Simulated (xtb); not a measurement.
C8H9, charge +1, singlet, at a GFN2-xTB geometry (a state made from the parent by changing its charge), atoms displaced at random by about 0.05 Å a coordinate; GFN2-xTB run with xtb 6.7.1.

Here is a job for xtb.
```
$ xtb mol.xyz --gfn 2 --chrg 1 --opt --input xcontrol --json

# file mol.xyz
17

C      2.90909689    -0.12690807     0.33384547
C      1.50604175    -0.06459219     0.18872109
C      0.79815729    -0.13586391    -1.08946728
C     -0.59753283    -0.09647802    -1.18104871
C     -1.39160889     0.04656638    -0.14248358
C     -2.99144022     0.14885832    -0.25398452
C     -0.86488270     0.23471364     1.20248176
C      0.48217498     0.01589172     1.14620164
H      3.48603998    -0.24543872    -0.61301672
H      3.30773336    -0.98805575     0.95976118
H      3.39706537     0.75016455     0.81717065
H      1.41900982    -0.23739790    -1.89655240
H     -0.87839374    -0.08844173    -2.26526602
H     -3.22557516     1.13656840     0.10126473
H     -3.37194046    -0.63284121     0.41835217
H     -3.25294637     0.13062668    -1.22137917
H     -1.45615888     0.29942870     2.07259194

# file xcontrol
$opt
  engine=lbfgs
$end
```

The log (banner, timings and long lists left out):

```
   ID    Z sym.   atoms
    1    6 C      1-8
    2    1 H      9-17

           -------------------------------------------------
          |                Calculation Setup                |
           -------------------------------------------------

           -------------------------------------------------
          |                 G F N 2 - x T B                 |
           -------------------------------------------------

          ...................................................
          :                      SETUP                      :
          :.................................................:
          :  # basis functions                  41          :
          :  # atomic orbitals                  41          :
          :  # shells                           25          :
          :  # electrons                        40          :
          :  max. iterations                   250          :
          :  Hamiltonian                  GFN2-xTB          :
          :  restarted?                      false          :
          :  GBSA solvation                  false          :
          :  PC potential                    false          :
          :  electronic temp.          300.0000000     K    :
          :  accuracy                    1.0000000          :
          :  -> integral cutoff          0.2500000E+02      :
          :  -> integral neglect         0.1000000E-07      :
          :  -> SCF convergence          0.1000000E-05 Eh   :
          :  -> wf. convergence          0.1000000E-03 e    :
          :  Broyden damping             0.4000000          :
          :  net charge                          1          :
          :  unpaired electrons                  0          :
          ...................................................

 iter      E             dE          RMSdq      gap      omega  full diag
   1    -21.4825275 -0.214825E+02  0.543E+00    2.20       0.0  T
   2    -21.4659886  0.165389E-01  0.332E+00    0.72       1.0  T
   3    -21.3854311  0.805574E-01  0.311E+00    2.63       1.0  T
   4    -21.5546067 -0.169176E+00  0.478E-01    1.32       1.0  T
   5    -21.5554675 -0.860784E-03  0.223E-01    1.32       1.0  T
   6    -21.5560441 -0.576632E-03  0.880E-02    1.30       1.0  T
   7    -21.5560619 -0.178162E-04  0.436E-02    1.31       1.0  T
   8    -21.5560696 -0.762460E-05  0.264E-02    1.31       1.0  T
   9    -21.5560816 -0.120174E-04  0.686E-03    1.31       3.5  T
  10    -21.5560819 -0.291380E-06  0.246E-03    1.31       9.9  T
  11    -21.5560819 -0.338460E-07  0.109E-03    1.31      22.2  T
  12    -21.5560819 -0.284449E-08  0.359E-04    1.31      67.5  T
  13    -21.5560819 -0.433822E-09  0.145E-04    1.31     167.3  T

   *** convergence criteria satisfied after 13 iterations ***

         :::::::::::::::::::::::::::::::::::::::::::::::::::::
         ::                     SUMMARY                     ::
         :::::::::::::::::::::::::::::::::::::::::::::::::::::
         :: total energy             -21.149615679212 Eh    ::
         :: gradient norm              0.246802566763 Eh/a0 ::
         :: HOMO-LUMO gap              1.307243654071 eV    ::
         ::.................................................::
         :: SCC energy               -21.556087267398 Eh    ::
         :: -> isotropic ES            0.087985689739 Eh    ::
         :: -> anisotropic ES         -0.017611490894 Eh    ::
         :: -> anisotropic XC          0.019489569469 Eh    ::
         :: -> dispersion             -0.010812711674 Eh    ::
         :: repulsion energy           0.406471588186 Eh    ::
         :: add. restraining           0.000000000000 Eh    ::
         :: total charge               1.000000000000 e     ::
         :::::::::::::::::::::::::::::::::::::::::::::::::::::

      -----------------------------------------------------------
     |                       L-ANC optimizer                     |
[...]
 * total energy  :   -21.1819381 Eh     change       -0.3232243E-01 Eh
 * total energy  :   -21.1901857 Eh     change       -0.8247619E-02 Eh
 * total energy  :   -21.1906269 Eh     change       -0.4412031E-03 Eh
 * total energy  :   -21.1907332 Eh     change       -0.1062290E-03 Eh
 * total energy  :   -21.1907503 Eh     change       -0.1716880E-04 Eh
 * total energy  :   -21.1907579 Eh     change       -0.7561173E-05 Eh
 * total energy  :   -21.1907604 Eh     change       -0.2460498E-05 Eh
   *** GEOMETRY OPTIMIZATION CONVERGED AFTER 7 CYCLES ***
         :: total energy             -21.190760354609 Eh    ::
[...]
      -------------------------------------------------------------
                  HL-Gap            0.0579113 Eh            1.5758 eV
             Fermi-level           -0.5532772 Eh          -15.0554 eV

     #   Z          covCN         q      C6AA      α(0)
     1   6 C        3.755    -0.121    22.866     6.818
     2   6 C        2.947     0.075    26.314     8.413
     3   6 C        3.099    -0.007    28.073     8.683
     4   6 C        2.915    -0.033    28.818     8.803
     5   6 C        3.027     0.069    26.434     8.433
     6   6 C        3.758    -0.131    23.074     6.849
     7   6 C        2.914    -0.010    28.263     8.718
     8   6 C        2.241     0.108    27.580     8.507
     9   1 H        0.925     0.099     1.794     2.095
    10   1 H        0.925     0.111     1.692     2.034
    11   1 H        0.925     0.110     1.692     2.034
    12   1 H        0.925     0.137     1.481     1.903
    13   1 H        0.926     0.124     1.585     1.969
    14   1 H        0.925     0.104     1.749     2.068
    15   1 H        0.925     0.103     1.758     2.073
    16   1 H        0.925     0.103     1.761     2.075
    17   1 H        0.926     0.159     1.331     1.804

 Mol. C6AA /au·bohr⁶  :       2765.164100
 Mol. C8AA /au·bohr⁸  :      68051.401981
 Mol. α(0) /au        :         83.280488

Wiberg/Mayer (AO) data.
largest (>0.10) Wiberg bond orders for each atom

 ---------------------------------------------------------------------------
     #   Z sym  total        # sym  WBO       # sym  WBO       # sym  WBO
 ---------------------------------------------------------------------------
     1   6 C    3.969 --     2 C    1.030     9 H    0.974    11 H    0.944
                            10 H    0.944
     2   6 C    3.970 --     8 C    1.561     3 C    1.171     1 C    1.030
                             5 C    0.127
     3   6 C    3.956 --     4 C    1.500     2 C    1.171    12 H    0.912
                             8 C    0.151     7 C    0.136
     4   6 C    3.986 --     3 C    1.500     5 C    1.404    13 H    0.933
     5   6 C    3.962 --     4 C    1.404     7 C    1.217     6 C    1.039
                             2 C    0.127
     6   6 C    3.977 --     5 C    1.039    16 H    0.956    15 H    0.951
                            14 H    0.949
     7   6 C    3.973 --     8 C    1.637     5 C    1.217    17 H    0.904
                             3 C    0.136
     8   6 C    3.751 --     7 C    1.637     2 C    1.561     3 C    0.151
     9   1 H    0.990 --     1 C    0.974
    10   1 H    0.987 --     1 C    0.944
    11   1 H    0.987 --     1 C    0.944
    12   1 H    0.981 --     3 C    0.912
    13   1 H    0.985 --     4 C    0.933
    14   1 H    0.988 --     6 C    0.949
    15   1 H    0.988 --     6 C    0.951
    16   1 H    0.989 --     6 C    0.956
    17   1 H    0.975 --     7 C    0.904
 ---------------------------------------------------------------------------

Topologies differ in total number of bonds
Writing topology from bond orders to xtbtopo.mol

molecular dipole:
                 x           y           z       tot (Debye)
 q only:        0.033       0.025       0.003
   full:        0.082       0.039       0.197       0.551
molecular quadrupole (traceless):
                xx          xy          yy          xz          yz          zz
 q only:       16.010      -1.855     -12.910      -0.125       0.880      -3.101
  q+dip:       15.965      -2.119     -15.176      -1.473       1.373      -0.789
   full:       14.287      -1.783     -13.013      -0.400       1.072      -1.274

optimized geometry written to: xtbopt.xyz

           -------------------------------------------------
          | TOTAL ENERGY              -21.190760354609 Eh   |
          | GRADIENT NORM               0.000665371257 Eh/α |
          | HOMO-LUMO GAP               1.575845714512 eV   |
           -------------------------------------------------

normal termination of xtb
```
